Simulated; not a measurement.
One start relaxed at several levels (unnamed code in def2-TZVP; correlated levels with the program's default frozen cores; the program runs unrestricted): VH3, multiplicity 3.

```xyz
4

V      0.0033    -0.0081     0.0220
H      1.8273    -0.0140    -0.0082
H     -0.9057     1.6107    -0.0247
H     -0.9250    -1.5886     0.0109
```
Charge 0, spin multiplicity 3.

CCSD(T) started from a stationary point reached with PBE0/def2-TZVP. Bonds are judged by distance (1.2 times the sum of covalent radii, 1.32 for bridging hydrogen, 1.5 where pieces are held stiffly; atoms across a flat four-ring of two O, N, S or halogen bridges, and doubly bridged s-block atoms, are not joined).

The multiplicity alone is fixed; the levels may sit in different spatial states.

| level | first stationary point | lowering from it (kcal/mol) | final structure | point group | V–H bonds (Å) | lowest mode (cm⁻¹) | rough cost (core-s, shared machine) |
|---|---|---|---|---|---|---|---|
| PBE | flat minimum, with a mode at 49i cm⁻¹ along which no lower structure was found | 0.0 | same bonds, trigonal planar | D3h | 1.676 | 49i | 60 |
| r2SCAN | minimum | 0.0 | same bonds, trigonal planar | D3h | 1.673 to 1.674 | 124 | 100 |
| B3LYP (VWN5) | minimum | 0.0 | same bonds, trigonal planar | D3h | 1.676 to 1.677 | 102 | 80 |
| PBE0 | minimum | 0.0 | same bonds, trigonal planar | D3h | 1.673 | 97 | 70 |
| CCSD(T) | minimum | 0.0 | same bonds, trigonal planar | D3h | 1.673 | 237 | 500 (from a pre-relaxed start) |

PBE: At the end point <S²> = 2.05.
r2SCAN, B3LYP (VWN5), PBE0, CCSD(T): No other multiplicity that converged ends lower.
r2SCAN, PBE0: At the end point <S²> = 2.07.
B3LYP (VWN5): At the end point <S²> = 2.06.
CCSD(T): At the end point <S²> of the reference = 2.07.
CCSD(T): Frozen core orbitals: 5, fewer than the noble-gas cores hold.
